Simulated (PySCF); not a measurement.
A GIAO shielding run with PySCF 2.14.0 with density-fitted response routines (density fitting, non-relativistic, gas phase) on SMILES CO[Si@H]1O[C@@H](C)[C@@H](C)O1, C5H12O3Si:

```
$ OMP_NUM_THREADS=1 python probes_run.py task.json out

{"job": {"kind": "nmr", "xc": "PBE0", "basis": "pcSseg-1"}, "charge": 0, "multiplicity": 1}
C      3.606998     0.041682     0.319051
O      2.299558     0.476033     0.107803
Si     1.207322    -0.174591    -0.874499
O      0.139656    -1.154092    -0.117673
C     -1.158670    -0.840007    -0.557116
C     -2.181934    -1.263790     0.481936
C     -1.150616     0.669785    -0.910941
C     -1.476076     1.577811     0.267000
O      0.147322     0.960138    -1.365310
H      4.086614    -0.214427    -0.627372
H      3.617905    -0.836911     0.967517
H      4.156885     0.852644     0.796864
H      1.780774    -0.839063    -2.037665
H     -1.334863    -1.389877    -1.492898
H     -3.176941    -0.953100     0.174605
H     -2.163992    -2.345581     0.584752
H     -1.941376    -0.824493     1.444927
H     -1.844144     0.860370    -1.738529
H     -1.305105     2.608910    -0.030913
H     -0.808166     1.342949     1.091807
H     -2.510073     1.462553     0.578372
```

Hardware: 1 thread of an Arm Neoverse V1, shared host. The job also computes population analyses, field gradients, ring-centre shieldings.

(1) How large is the calculation?

(2) How long does it take, and how much memory does it need?

## Answers

(1) 80 electrons, 220 basis functions and 1163 auxiliary functions.

(2) 40 s of wall time, with 13 SCF cycles and 4 response iterations; peak memory 0.99 GiB. Times on a shared host scatter by some tens of per cent.
